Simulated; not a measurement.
Reactions of CH7BOSi, SMILES `BOC[SiH3]`.

Isolated molecules relaxed with PBE0-D4/def2-TZVP; ΔE leaves out vibrations. CCSD(T)/CBS is the MP2 limit (def2-TZVPP, def2-QZVPP) plus CCSD(T) − MP2 in def2-TZVPP, frozen cores. This one scheme is used for every species. DFT in def2-TZVPP. Open shells (•) are unrestricted, without spin–orbit coupling. Elements past krypton have def2 core potentials. For Ga, Sn outer-core shells are correlated without core-valence functions, which leaves a few kJ/mol of doubt a bond. Scalar relativity is left out up to krypton. One conformer a species, not always the lowest.

```json
{"reaction": "`BOC[SiH3]` → `[CH2][SiH3]`• + `B[O]`•", "PBE0-D4 (kJ/mol)": "306"}
{"reaction": "`BOC[SiH3]` → `BO[SiH2]C`", "PBE0-D4 (kJ/mol)": "-190"}
{"reaction": "`BOC[SiH3]` + `C[CH](C)[Sn][Cl]` → `BOC[SiH2]C` + `C[CH2][Sn][Cl]`", "PBE0-D4 (kJ/mol)": "-48"}
{"reaction": "`BOC[SiH3]` → `OCB[SiH3]`", "PBE0-D4 (kJ/mol)": "136"}
{"reaction": "`BOC[SiH3]` → `BC(O)[SiH3]`", "PBE0-D4 (kJ/mol)": "122"}
{"reaction": "`BOC[SiH3]` → `C[SiH2]BO`", "PBE0-D4 (kJ/mol)": "-89"}
{"reaction": "`BOC[SiH3]` + `CC(C)(F)C=O` → `BC(C)(C)F` + `O=COC[SiH3]`", "PBE0-D4 (kJ/mol)": "101"}
{"reaction": "`BOC[SiH3]` + `C#CO` → `C#COC[SiH3]` + `BO`", "PBE0-D4 (kJ/mol)": "-5"}
{"reaction": "`BOC[SiH3]` + `[OH][GaH2]` → `[OH][GaH][CH2][SiH3]` + `BO`", "PBE0-D4 (kJ/mol)": "-110"}
{"reaction": "`BOC[SiH3]` → `COB[SiH3]`", "PBE0-D4 (kJ/mol)": "-5"}
```

**Question.** Give the CCSD(T)/CBS values in the same order. (An estimate is asked.)

**Answer.** Computed: 331, -200, -45, 148, 132, -84, 111, -6, -118, 2 kJ/mol.

Largest T1 diagnostic: 0.040, for `B[O]`•, so its coupled-cluster energy is less sure.

Wall-clock times of runs on species here (4 to 14 atoms): PBE0-D4/def2-TZVPP single point (19 runs), 0.45 to 4.1 s each; CCSD(T)/def2-TZVPP single point (19 runs), 2.5 s to 8.7 min each. They ran on 2 to 8 threads of various AMD EPYC, Arm Neoverse and Intel Xeon processors (where recorded). Some hosts were shared, and the program was a development build.
